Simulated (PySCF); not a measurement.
Ga2(mu-F)2(F)4 (F6Ga2), SMILES [F][Ga]([F])[F].[F][Ga]([F])[F] (of the two monomers; the molecule is their bridged dimer), neutral, multiplicity 1. Atoms are numbered in the order given.

```xyz
8

Ga     0.0000     0.0000     1.4740
Ga     0.0000     0.0000    -1.4740
F     -1.2246     0.0000     0.0000
F      0.0000     1.5481     2.2489
F      0.0000    -1.5481     2.2489
F      1.2246     0.0000     0.0000
F      0.0000     1.5481    -2.2489
F      0.0000    -1.5481    -2.2489
```

Coordinates come from a B3LYP-D3(BJ)/def2-SVP optimisation. The isomer is the one that the SMILES or the coordinates give; other isomers of the formula were not compared.

Computed with KT2/pcSseg-1 run with PySCF.

GIAO shieldings, no solvent; atoms alike by connectivity are averaged. δ = σ(ref) − σ: ¹⁹F against CFCl3 (σ = 127.1 ppm), references at their B3LYP-D3(BJ)/def2-TZVP geometries, non-relativistic.

| nucleus | atoms | count | δ (ppm) |
|---|---|---|---|
| ¹⁹F | F3, F6 | 2 | -194.0 |
| ¹⁹F | F4, F5, F7, F8 | 4 | -222.2 |
